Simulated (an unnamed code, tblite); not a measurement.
Cost and result up the ladder for AlEt2(iBu) (C8H19Al) (28 atoms). Total charge 0; singlet. Geometry: PBE-D4/def2-SVP.

```xyz
28

Al   -0.318    0.085   -0.422
C    -1.409    1.527    0.400
C    -1.590    2.827   -0.399
H    -0.921    1.749    1.381
H    -2.396    1.101    0.694
H    -2.133    3.613    0.170
H    -0.617    3.266   -0.704
H    -2.164    2.658   -1.335
C     0.813    0.513   -2.000
C     0.030    0.810   -3.295
H     1.536   -0.315   -2.174
H     1.438    1.399   -1.739
H     0.696    1.072   -4.146
H    -0.575   -0.061   -3.626
H    -0.674    1.660   -3.169
C    -0.366   -1.769    0.313
C     0.561   -2.002    1.530
C     0.056   -1.268    2.779
C     2.008   -1.602    1.209
H    -0.072   -2.460   -0.510
H    -1.410   -2.046    0.584
H     0.567   -3.092    1.771
H     0.058   -0.166    2.627
H     0.693   -1.480    3.663
H    -0.983   -1.562    3.030
H     2.085   -0.508    1.003
H     2.391   -2.130    0.312
H     2.697   -1.817    2.053
```

The unnamed code on 2 threads of AMD EPYC 7R13 on a shared host and a share (18 GiB) of an NVIDIA H100 80GB HBM3; xTB runs through tblite. Times are rough, summed over both states, and most runs start from the orbitals of an earlier one. PBE0-D4/def2-TZVP serves as the yardstick here, not as an exact answer. The other state is a doublet.

The xTB rows come from tblite.

Run but left out: PBE-D4/def2-TZVP (charge +1 doublet: an occupied level 0.33 eV above an empty one).

Raw xTB energies of ions are shifted by several eV.

| level | functions | wall time |
| --- | --- | --- |
| GFN2-xTB | 60 | – |
| GFN1-xTB | 79 | – |
| r2SCANh-D4/def2-TZVP | 399 | 21 s |
| PBE0-D4/def2-TZVP | 399 | 31 s |

Question: Estimate what each level gives for the vertical IE (eV).

Answer: 
```csv
level,vertical IE (eV),difference from PBE0-D4/def2-TZVP (eV)
GFN2-xTB,11.92,3.34
GFN1-xTB,12.92,4.34
r2SCANh-D4/def2-TZVP,8.44,-0.14
PBE0-D4/def2-TZVP,8.58,0.00
```
